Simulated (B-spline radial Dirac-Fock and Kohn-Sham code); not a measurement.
## How the binding energies of No⁵⁸⁺ add up

System: the No⁵⁸⁺ ion in the configuration [Kr] 4d8; nuclear rms radius 5.8989 fm (A = 259).

Input file task.json (cfg lists n, l and occupation; rrms is the nuclear radius in fm):

```json
{"items": [{
  "Z": 102,
  "q": 58,
  "cfg": [[1, 0, 2], [2, 0, 2], [2, 1, 6], [3, 0, 2], [3, 1, 6], [3, 2, 10], [4, 0, 2], [4, 1, 6], [4, 2, 8]],
  "A": 259,
  "rrms": 5.8989,
  "do": ["binding"]
}]}
```

Run with: `python xray_run.py task.json out`

Level of theory: Dirac-Fock ΔSCF + Breit + QED; a radial finite-basis atomic code. The model has no electron correlation. Energies are counted from the vacuum level. Subshells whose hole state is unreliable or did not converge are left out.

All terms are in eV, carry their sign (relaxation lowers the binding energy) and add up to the binding energy; ⟨r⟩ is the mean radius of the orbital in the initial state.

```
subshell  −ε (Koopmans)  relaxation    Breit      QED  binding energy  ⟨r⟩ (bohr)
      1s       153574.2      -78.98  -695.51  -372.20        152427.5       0.012
      2s        32644.0      -33.38   -93.47   -66.19         32450.9       0.048
   2p1/2        31680.5      -39.90  -153.66    -9.05         31477.9       0.038
   2p3/2        25186.3      -31.66   -75.51    -9.49         25069.7       0.050
      3s        10871.0       -9.81   -20.82   -15.77         10824.6       0.124
   3p1/2        10436.0      -11.18   -33.68    -2.68         10388.5       0.116
   3p3/2         8853.0       -8.53   -16.10    -2.81          8825.5       0.136
      4s         4916.1       -1.71    -6.68    -5.04          4902.6       0.254
   4p1/2         4712.1       -1.91   -10.52    -0.82          4698.9       0.249
   4p3/2         4198.0       -1.43    -4.88    -0.93          4190.8       0.279
      4d         3836.5       -1.56    -3.41     0.13               ?       0.275
```

Task: Which binding energy belongs in the row of 4d?

Result: 3831.6 eV, the sum of the terms in that row (to rounding).

For the deepest level, K (1s), the Breit terms make up -0.456 % of the binding energy, QED -0.244 % and orbital relaxation -0.052 %.

Going to the tabulated ground configuration of the next ion removes an electron from N4,5 (4d), computed at 3831.6 eV. NIST lists 3790 ± 6 eV as the ionisation energy of this species (theoretical), -41.64 eV from the computed value. Where a p, d or f shell is open in either ion the computed value averages over both j values and all terms, while the table refers to the lowest levels; that difference holds spin-orbit splitting (largest in heavy or highly charged ions), term energies where several electrons share open shells, and correlation, and it can reach 10 % or more.
